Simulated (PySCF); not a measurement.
Compound: ZnCl2(NMe3)2, C6H18Cl2N2Zn (singlet state).
Cartesian coordinates in Å at the PBE0-D3(BJ)/def2-SVP level; atoms count from 1:
```
atom  x, y, z in Å
Zn1    0.9524    0.0266    0.6059
Cl2    0.5928    0.1620    2.8026
Cl3    2.8079   -0.0699   -0.6258
N4     0.0034    1.8017   -0.0943
C5    -1.3458    1.9205    0.4521
C6     0.8753    2.8385    0.4686
C7     0.0137    1.8655   -1.5535
H8    -1.7736    2.9216    0.2571
H9    -1.3099    1.7348    1.5350
H10   -2.0022    1.1698   -0.0112
H11    0.8936    2.7355    1.5627
H12    1.8958    2.6949    0.0863
H13    0.5160    3.8480    0.1949
H14    1.0283    1.6425   -1.9141
H15   -0.6741    1.1124   -1.9640
H16   -0.3043    2.8612   -1.9148
N17   -0.0073   -1.8034    0.0961
C18   -0.0292   -1.9944   -1.3522
C19    0.8906   -2.7767    0.7277
C20   -1.3423   -1.8879    0.6815
H21   -0.3450   -3.0203   -1.6181
H22    0.9749   -1.7957   -1.7531
H23   -0.7346   -1.2858   -1.8096
H24    1.8998   -2.6562    0.3092
H25    0.9330   -2.5760    1.8076
H26    0.5374   -3.8106    0.5556
H27   -1.2855   -1.6123    1.7442
H28   -2.0171   -1.1831    0.1746
H29   -1.7634   -2.9055    0.5794
```

Computed, not measured: PySCF 2.14.0, PBE0-D3(BJ)/def2-SVP geometry optimisation, gas phase.

Question: Which atoms are bound to Zn1, and at what distances?

Answer: 4 atoms: N17 2.128 Å, N4 2.131 Å, Cl3 2.229 Å, Cl2 2.230 Å. The nearest atom not counted as bound is C19, at 2.81 Å (others tie with it).

Question: List the angles at Zn1.

Answer: 
```json
{"angle": "Cl2–Zn1–Cl3", "degrees": "132.9", "distance of the outer atoms (Å)": "4.09"}
{"angle": "N4–Zn1–N17", "degrees": "115.9", "distance of the outer atoms (Å)": "3.61"}
{"angle": "Cl3–Zn1–N4", "degrees": "103.0", "distance of the outer atoms (Å)": "3.41"}
{"angle": "Cl2–Zn1–N17", "degrees": "102.4", "distance of the outer atoms (Å)": "3.40"}
{"angle": "Cl3–Zn1–N17", "degrees": "101.9", "distance of the outer atoms (Å)": "3.38"}
{"angle": "Cl2–Zn1–N4", "degrees": "101.6", "distance of the outer atoms (Å)": "3.38"}
```

Question: Describe the arrangement about Zn1 in numbers.

Answer: Angles from 101.6° to 132.9°; τ4 = (360° − α − β)/141° = 0.79 with α and β the two widest (0 for a square, 1 for a tetrahedron).

Question: What are the other bond lengths?

Answer: N4–C5 and 5 like bonds 1.463 Å. (A selection.)

Question: Give some angles away from the centre.

Answer: Zn1–N4–C5 110.9°, Zn1–N4–C6 101.4°, C5–N4–C6 110.4°, C5–N4–C7 112.1°.

Question: What are the rotational constants (commonest isotopes, rigid rotor)?

Answer: A = 723.7, B = 580.5, C = 524.2 MHz: an asymmetric top.

Charge 0, singlet. No PBE0-D3(BJ)/def2-SVP frequencies stand behind this structure, so it isn't proved a minimum.

Timing: the PBE0-D3(BJ)/def2-SVP geometry optimisation behind this (29 atoms in its input) needed 3.3 min of wall time on 2 threads of AMD EPYC 9R45, with a peak memory of 2.2 GiB. The host was shared with other jobs.
